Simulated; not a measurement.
Po14+, 70 electrons, occupied as [Xe] 4f13 5d3 (not the ground configuration). Method: scalar-relativistic Kohn-Sham, PBE, spin-polarised, spherical densities, finite nucleus; open shells are filled with parallel spins first (spin-orbit coupling, left out, can overturn this in heavy ions); Fermi nuclear charge, rms radius 5.5628 fm; computed with a radial shooting solver on a logarithmic mesh with Libxc functionals.

Normalised radial functions P(r) = r R(r), r in bohr:

```
   r/bohr * 4f down, o 5p up, + 5d up (the largest magnitude, 1.6, reaches the edge; | marks zero, & curves that meet)
0.0005973                             &
 0.000784                             &
 0.001029                             &
 0.001351                             &
 0.001773                             &
 0.002327                             &
  0.00303                             &
 0.003977                             &o
 0.005221                             &o
 0.006853                             &o
 0.008995                             & o
  0.01181                             &  o
   0.0155                             &   o
  0.02034                             *+   o
   0.0267                             *+    o
  0.03505                             * +   o
  0.04563                             |*  +o
   0.0599                             | &   +
  0.07862                          o  |  *   +
   0.1032                     o       |     * +
   0.1355                     o       |    +     *
   0.1778                          o  +                *
   0.2334                      +      |      o               *
   0.3063                  +          |            o             *
   0.4021                     +       |      o                  *
   0.5278                     o       |   +               *
   0.6927         o                   |           *  +
    0.902        o                    |     *             +
    1.184                o            | *             +
    1.554                        o    *       +
     2.04                            o* +
    2.677                             &
```

4f down: eigenvalue -452.49 eV, 0 radial nodes, <r> = 0.417 bohr, 90 % of the charge inside 0.652 bohr. 5p up: eigenvalue -359.18 eV, 3 radial nodes at r = 0.0672, 0.193, 0.462 bohr, <r> = 0.851 bohr, 90 % of the charge inside 1.20 bohr. 5d up: eigenvalue -273.53 eV, 2 radial nodes at r = 0.176, 0.489 bohr, <r> = 0.968 bohr, 90 % of the charge inside 1.38 bohr.

Timing: the run behind this took 0.21 s of wall time on one thread (processor not recorded).
